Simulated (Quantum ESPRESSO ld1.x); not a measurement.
The numbers below are computed, except where a source is named.
Rn V, configuration [Hg] 6p2 (the NIST ground configuration). Code: ld1.x of Quantum ESPRESSO 7.5. Model: Dirac Kohn-Sham, BLYP, spin-unpolarised, spherical densities, point nucleus; open shells fill j = l - 1/2 first.

Radial electron density D(r) = 4 pi r^2 rho(r):

r (bohr),D(r) (e/bohr)
0.0006794,9.449
0.0007846,11.61
0.0009134,14.38
0.001055,17.56
0.001228,21.58
0.00143,26.40
0.001651,31.79
0.001922,38.42
0.00222,45.66
0.002584,54.30
0.002984,63.40
0.003474,73.80
0.004045,84.75
0.004671,95.23
0.005438,105.8
0.00628,114.8
0.007311,122.4
0.008511,127.3
0.00983,129.1
0.01144,127.7
0.01322,124.0
0.01539,118.9
0.01791,114.7
0.02068,113.8
0.02408,118.0
0.02781,127.4
0.03238,141.2
0.03739,154.3
0.04353,162.8
0.05067,161.8
0.05852,152.4
0.06813,139.0
0.07868,131.0
0.0916,133.7
0.1066,145.8
0.1232,155.4
0.1434,151.4
0.1656,131.7
0.1928,105.9
0.2226,92.26
0.2592,95.65
0.3017,106.1
0.3484,106.3
0.4056,89.77
0.4684,66.11
0.5453,45.54
0.6349,35.09
0.7332,31.25
0.8536,27.69
0.9858,22.52
1.148,16.27
1.336,10.99
1.543,7.447
1.796,4.840
2.074,3.014
2.415,1.598
2.789,0.7329
3.247,0.2558
3.78,0.06727
4.365,0.01384
5.082,0.001781
5.869,0.0001701

D(r) has 4 maxima, at r = 0.00991, 0.0464, 0.128, 0.327 bohr, and minima at 0.0199, 0.0819, 0.232 bohr, inside which lie 2.05, 10.96, 30.08 electrons.

The run behind this took 1.8 s on one thread (processor not recorded).
